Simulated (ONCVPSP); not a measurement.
What the settings do to the ONCV potential of Ra (Z = 88)

Base potential:

ONCVPSP 4.0.1 input, shortened (lines: element, Z, core and valence counts, functional; n l f; lmax; l rc ep ncon nbas qcut; lloc lpopt rc5 dvloc0; l nproj debl; icmod fcfact rcfact), LDA (Perdew-Zunger), scalar-relativistic:

```
  Ra 88.00   14    2        3      upf
    1    0    2.00
    2    0    2.00
    2    1    6.00
    3    0    2.00
    3    1    6.00
    3    2   10.00
    4    0    2.00
    4    1    6.00
    4    2   10.00
    4    3   14.00
    5    0    2.00
    5    1    6.00
    5    2   10.00
    6    0    2.00
    6    1    6.00
    7    0    2.00
    2
    0    3.70    0.00    4    7    1.40
    1    3.05    0.00    3    8    3.60
    2    3.75    0.23    5    9    2.40
    4    5    2.50    0.00
    0    2    3.20
    1    3    3.80
    2    1    3.10
    0    0.00    0.00
```

In the d channel the program set the typed energies aside and used 0.050 Ha.

All-electron outer shells of the reference configuration (LDA (Perdew-Zunger), scalar-relativistic, ld1.x):

| shell | level (eV) | outermost node (bohr) | outermost maximum (bohr) |
| --- | --- | --- | --- |
| 6p | -16.70 | 0.98 | 1.84 |
| 7s | -3.42 | 1.99 | 4.00 |

Cutoffs, loose and tight: the cutoffs (Ha) at which the residual kinetic energy of the hardest occupied pseudo-wave falls to 1 and 0.1 mHa per electron. They do not see the model core or the augmentation charge, which bear on the density cutoff. Test errors are all-electron minus pseudo excitation energies from the reference, over the configurations 6p6 7s1; 6p6 7s0; 6p6 7s1.5; 6p6 7s1 7p1. A dash means not determined; rows that change the core or the reference have their own tests. The largest error is taken over the tests solved by every variant that gives reliable tests at all: 6p6 7s1; 6p6 7s1 7p1; 6p6 7s1.5.

For the base: The cutoffs count occupied waves only; projector 3 of the p channel, the hardest unoccupied one, needs 19 Ha at the loose tolerance.

A true bound ghost makes a file unfit for plane-wave use even where its test errors are small: the radial tests pick states by their node count and pass the ghost by.

```tsv
change	outcome	cutoff, loose	cutoff, tight	bound ghosts	GHOST(+) flags above zero	largest test error (meV)
base	generated, projector energies reset by the program	3.6 Ha	5.1 Ha	none	s, p	+24
d: qcut 1.8	generated, projector energies reset by the program	3.6 Ha	5.1 Ha	none	s, p	+24
p: nproj 1	generated, projector energies reset by the program	3.6 Ha	5.1 Ha	none	s	+47
```

(1) What comes out with this change to the base: local potential polynomial inside 2.15 bohr (lpopt 5, dvloc0 0 Ha)?

Answers

(1) outcome: generated, projector energies reset by the program; cutoff, loose: 3.6 Ha; cutoff, tight: 5.1 Ha; bound ghosts: s; GHOST(+) flags above zero: s, p; largest test error (meV): +28.

Cost: 4 timed runs behind this took 3.1 to 4.1 s of wall time each, on one thread (processor not recorded).
